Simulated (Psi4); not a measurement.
C2H6BeClN, singlet, at a GFN2-xTB geometry (such geometries of metal compounds can be far from the true shape).

The Psi4 input:
```
memory 2 GB

molecule mol {
0 1
  Be    0.258547    0.359291   -0.272111
  Cl    1.142723    1.587989   -1.202671
  N    -0.494415   -0.687066    0.520353
  C    -1.296000   -0.419392    1.698585
  C    -0.519636   -2.103712    0.212300
  H    -2.335294   -0.725482    1.533737
  H    -0.908810   -0.974197    2.560718
  H    -1.276734    0.641973    1.928866
  H    -0.119717   -2.686132    1.050065
  H    -1.546201   -2.437417    0.023084
  H     0.081001   -2.303627   -0.670404
}

set basis def2-svpd
set reference rks

energy('b3lyp')
print_variables()
```

Problem. What does this run give for the nuclear repulsion energy, total energy, number of basis functions, dipole moment?

Solution. 
nuclear repulsion energy: 176.4728 Eh
total energy: -609.402775 Ha
number of basis functions: 147
dipole moment: 1.96 D

Problem. Roughly what does it cost on one core?

Solution. roughly 22 core-seconds.
